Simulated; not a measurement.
`CB(N)Cl` + HCl → `CB(Cl)Cl` + NH₃ at 298.15 K and 1 bar (ligand exchange at a B–N bond).

Program: an electronic-structure code. Geometries: PBE0-D4/def2-TZVP. ΔE: electronic, gas phase. CCSD(T)/CBS adds triple-zeta CCSD(T) − MP2 to the extrapolated MP2 energy (def2 sets, frozen cores). This one scheme is used for every species. Each species was taken in one conformer, which may not be the lowest.

```json
{"species": "`CB(N)Cl`", "CCSD(T)/CBS energy (Eh)": "-580.44617", "H − E (kJ/mol)": "199.6", "S (J/(mol·K))": "306.3"}
{"species": "HCl", "CCSD(T)/CBS energy (Eh)": "-460.38127", "H − E (kJ/mol)": "26.6", "S (J/(mol·K))": "186.8"}
{"species": "`CB(Cl)Cl`", "CCSD(T)/CBS energy (Eh)": "-984.30310", "H − E (kJ/mol)": "129.2", "S (J/(mol·K))": "319.7"}
{"species": "NH₃", "CCSD(T)/CBS energy (Eh)": "-56.50880", "H − E (kJ/mol)": "100.5", "S (J/(mol·K))": "192.4"}
```

H − E and S are ideal-gas, rigid-rotor, harmonic terms from PBE0-D4/def2-TZVP, for one conformer and one mirror image of each species. 1 Eh = 2625.50 kJ/mol, R = 8.31446 J/(mol·K).

Q: By hand: ΔE, ΔH, ΔS and ΔG.

A: ΔE = (-984.30310) + (-56.50880) − (-580.44617) − (-460.38127) = 0.01554 Eh = 40.8 kJ/mol. Δ(H − E) = 129.2 + 100.5 − 199.6 − 26.6 = 3.5, so ΔH = 44.3 kJ/mol. ΔS = 319.7 + 192.4 − 306.3 − 186.8 = 19.0 J/(mol·K). ΔG = 44.3 − 298.15 × (19.0)/1000 = 38.6 kJ/mol.

Q: By hand: the equilibrium constant, and the temperature at which ΔG would vanish if ΔH and ΔS stayed fixed.

A: log₁₀ K = −ΔG/(RT ln 10) = -6.8. ΔG = 0 at ΔH/ΔS = 2332 K, though so small a ΔS makes that figure unsure.

ΔH outweighs TΔS. A doubt of 5 kJ/mol in ΔE shifts log₁₀ K by 0.9 here. Other conformers and mirror images would add mixing entropy, several J/(mol·K) or more a flexible species. Modes under 60 cm⁻¹, often nearly free rotors, make the harmonic entropy too high. These are equilibria of isolated gas molecules and say nothing of rates. Largest T1 diagnostic: 0.011 (customary marks: 0.02 for closed shells, 0.045 for open ones).

Wall-clock times of runs on species here (2 to 9 atoms): PBE0-D4/def2-TZVP relaxation (4 runs), 0.65 to 51 s each; PBE0-D4/def2-TZVP vibrational analysis (4 runs), 1.5 to 91 s each. They ran on 2 to 4 threads of AMD EPYC 7R13 or Arm Neoverse V1 (where recorded). Some hosts were shared, and the program was a development build.
